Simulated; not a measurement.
Results of a calculation; reference values are marked as such.
How relativity changes the ionisation of the lawrencium ion Lr+ ([Rn] 5f14 7s2) to Lr2+ ([Rn] 5f14 7s1). Spin-unpolarised spherical Kohn-Sham, LDA (Slater exchange, Perdew-Wang correlation), point nucleus unless stated (finite: rms radius 5.9465 fm), a radial shooting solver on a logarithmic mesh with Libxc functionals. A level marked "c x" has the speed of light scaled by that factor.

| level | E(Lr+) (hartree) | E(Lr2+) (hartree) | IE (eV) | HOMO | <r> HOMO (bohr) |
|---|---|---|---|---|---|
| non-rel. | -33551.2826 | -33550.8171 | 12.668 | 7s | 3.731 |
| scalar-rel. | -37531.0048 | -37530.4474 | 15.167 | 7s | 3.146 |
| scalar-rel., finite nucleus | -37474.0293 | -37473.4734 | 15.126 | 7s | 3.154 |
| Dirac | -37766.9222 | -37766.3649 | 15.163 | 7s1/2 | 3.152 |
| Dirac, finite nucleus | -37708.1803 | -37707.6246 | 15.123 | 7s1/2 | 3.159 |
| Dirac, c x 1.25 | -35877.2372 | -35876.7248 | 13.944 | 7s1/2 | 3.402 |
| Dirac, c x 1.5 | -35062.9283 | -35062.4332 | 13.471 | 7s1/2 | 3.515 |

NIST Atomic Spectra Database: 14.54 eV (theoretical). The relativistic part of the total energy of Lr+ is -4157 hartree (Dirac, finite nucleus), 12 % of the non-relativistic value. Spin polarisation and multiplet splitting of open shells are left out at every level.

Beside tabulated values, note that relativity, absent from the non-relativistic runs, is large for the heavy elements, and spin-unpolarised runs miss the spin-polarisation part of the exchange energy of open shells, and scalar-relativistic runs lack spin-orbit coupling.

Time and hardware: 14 timed runs behind this needed 0.15 to 0.23 s of wall time each (median 0.21 s), on one thread (processor not recorded).
